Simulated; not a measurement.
The numbers below are computed, except where a source is named.
Problem. Valence configurations of Pa2+ (all share [Rn]). Level of theory: Dirac Kohn-Sham, BLYP, spin-unpolarised, spherical densities, finite nucleus; open shells are shared between the two j in proportion to 2j + 1; Fermi nuclear charge, rms radius 5.6995 fm (a radial shooting solver on a logarithmic mesh with Libxc functionals). Order these by energy: 6d1 7s2; 5f1 7s1 7p1; 5f1 6d1 7s1; 5f2.5 6d0.5; 5f2 6d1; 5f1 6d1 7p1; 5f1 6d2; 5f2 7s1; 5f1 7p2; 5f1.5 6d1 7s0.5.

Solution. From the lowest, in eV above it: 5f2 7s1 0.000; 5f2.5 6d0.5 0.453; 5f2 6d1 0.651; 5f1.5 6d1 7s0.5 1.055; 5f1 6d1 7s1 2.272; 5f1 6d2 2.437; 5f1 6d1 7p1 7.259; 6d1 7s2 7.441; 5f1 7s1 7p1 7.624; 5f1 7p2 12.943. NIST lists [Rn] 5f2 6d1 as the ground configuration; this level of theory puts 5f2 7s1 lower, by 0.651 eV. The energies are those of spherical spin-averaged densities, not of single terms.

Time and hardware: 10 timed runs behind this took 0.24 to 0.28 s of wall time each (median 0.27 s), on one thread (processor not recorded).
